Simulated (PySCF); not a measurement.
Species: C3H11NSi2.
Structure used (PBE0-D3(BJ)/def2-SVP), in Å, numbered top down from 1:
```
atom  x, y, z in Å
C1     2.2609   -0.2874   -0.1362
N2     1.0695    0.5266   -0.1309
Si3   -0.3066    0.2232    0.8766
C4    -1.8104    1.2116    0.2764
Si5   -2.6496   -0.4618   -0.0901
C6    -1.1241   -1.4470    0.4886
H7     2.7648   -0.2559   -1.1171
H8     1.9919   -1.3406    0.0451
H9     3.0079   -0.0070    0.6322
H10    1.2271    1.4913   -0.4032
H11   -0.0635    0.3835    2.3532
H12   -2.3133    1.8347    1.0306
H13   -1.6250    1.8239   -0.6197
H14   -3.8731   -0.7097    0.7355
H15   -2.9973   -0.6655   -1.5313
H16   -1.2897   -2.1209    1.3420
H17   -0.6285   -2.0119   -0.3163
```

Level of theory: core-valence-separated Tamm–Dancoff BHandHLYP/aug-pcX-1 (pcseg-1 on H, def2-SVPD on Si) in PySCF, non-relativistic, gas phase, PBE0-D3(BJ)/def2-SVP geometry. No empirical shift is added; at this level the pattern usually sits a few eV under experiment.

The lowest roots of each edge with f over 0.003 (five at most, numbered afresh; weaker and dark ones are left out), with transition dipoles (au) in the frame of the coordinates:

```json
{"root": "1", "edge": "C", "E (eV)": "284.79", "μx": "-0.0122", "μy": "0.0012", "μz": "0.0275"}
{"root": "2", "edge": "C", "E (eV)": "284.83", "μx": "0.0146", "μy": "0.0026", "μz": "-0.0299"}
{"root": "3", "edge": "C", "E (eV)": "285.19", "μx": "0.0148", "μy": "-0.0385", "μz": "0.0123"}
{"root": "4", "edge": "C", "E (eV)": "285.26", "μx": "-0.0007", "μy": "-0.0439", "μz": "-0.0030"}
{"root": "5", "edge": "C", "E (eV)": "285.63", "μx": "-0.0130", "μy": "-0.0064", "μz": "0.0374"}
{"root": "6", "edge": "N", "E (eV)": "399.16", "μx": "-0.0037", "μy": "-0.0381", "μz": "0.0025"}
{"root": "7", "edge": "N", "E (eV)": "400.35", "μx": "-0.0164", "μy": "-0.0147", "μz": "0.0388"}
{"root": "8", "edge": "N", "E (eV)": "400.81", "μx": "-0.0122", "μy": "-0.0249", "μz": "-0.0151"}
{"root": "9", "edge": "N", "E (eV)": "400.98", "μx": "0.0203", "μy": "-0.0050", "μz": "-0.0054"}
{"root": "10", "edge": "N", "E (eV)": "401.40", "μx": "0.0121", "μy": "0.0057", "μz": "-0.0135"}
```

Q: What are the oscillator strengths?

A: f = (2/3) ΔE |μ|², with ΔE in hartree (27.2114 eV):

```
root  ΔE (Eh)  |μ|² (au)      f  core hole on
   1  10.4659   0.000906  0.006            C6
   2  10.4673   0.001114  0.008            C4
   3  10.4806   0.001853  0.013            C6
   4  10.4833   0.001940  0.014            C4
   5  10.4969   0.001611  0.011            C4
   6  14.6689   0.001473  0.014            N2
   7  14.7125   0.001992  0.020            N2
   8  14.7296   0.000997  0.010            N2
   9  14.7357   0.000465  0.005            N2
  10  14.7513   0.000361  0.004            N2
```

Q: Molecules are fixed in this frame and the field points along z. What effective strengths 3 f cos²θ do the roots have (θ between field and μ)?

A: root 1 (C6): 0.016, root 2 (C4): 0.019, root 3 (C6): 0.003, root 4 (C4): 0.000, root 5 (C4): 0.029, root 6 (N2): 0.000, root 7 (N2): 0.044, root 8 (N2): 0.007, root 9 (N2): 0.001, root 10 (N2): 0.005. Root 7 is the strongest. Averaged over all orientations cos²θ is 1/3, which gives f back.

Hardware: an Arm Neoverse V1 with one thread, no GPU (shared host). Cost: 20 s wall, 0.97 GiB resident at most.

One conformer stands for the species.
